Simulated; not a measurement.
Values are calculated unless marked as measured or tabulated.
The mean radii <r> (bohr) of the occupied orbitals of an atom or ion are listed with their occupations. Code: a radial shooting solver on a logarithmic mesh with Libxc functionals. Model: Dirac Kohn-Sham, PBEsol, spin-unpolarised, spherical densities, finite nucleus; Fermi nuclear charge, rms radius of each element as measured or else 0.836 A^(1/3) + 0.57 fm.

orbital  occ.      <r>
1s1/2       2  0.01125
2s1/2       2  0.04626
2p1/2       2  0.03663
2p3/2       4  0.04864
3s1/2       2   0.1214
3p1/2       2   0.1130
3p3/2       4   0.1344
3d3/2       4   0.1151
3d5/2       6   0.1211
4s1/2       2   0.2613
4p1/2       2   0.2576
4p3/2       4   0.2978
4d3/2       4   0.2904
4d5/2       6   0.3016
4f5/2       6   0.2827
4f7/2       8   0.2880
5s1/2       2   0.5259
5p1/2       2   0.5389
5p3/2       4   0.6224
5d3/2       4   0.6732
5d5/2       6   0.7009
6s1/2       2    1.141
6p1/2       2    1.251
6p3/2       4    1.504
5f5/2       6   0.9225
5f7/2       8   0.9503
7s1/2       1    2.701

Name the element and its charge. Open shells, if any, fill j = l - 1/2 first.

Answer. Z = 104, rutherfordium, charge +3: Rf3+ in [Rn] 5f14 7s1. The 1s radius gives Z: for a bare nucleus <r> = (2 gamma + 1)/(2Z) with gamma = sqrt(1 - (Z/c)^2), 0.01107 bohr for Z = 104, and screening makes it slightly larger (0.01125 here). The occupations add up to 101, and the charge is Z minus that.

Run time: the run behind this needed 0.26 s (wall time) on one thread (processor not recorded).
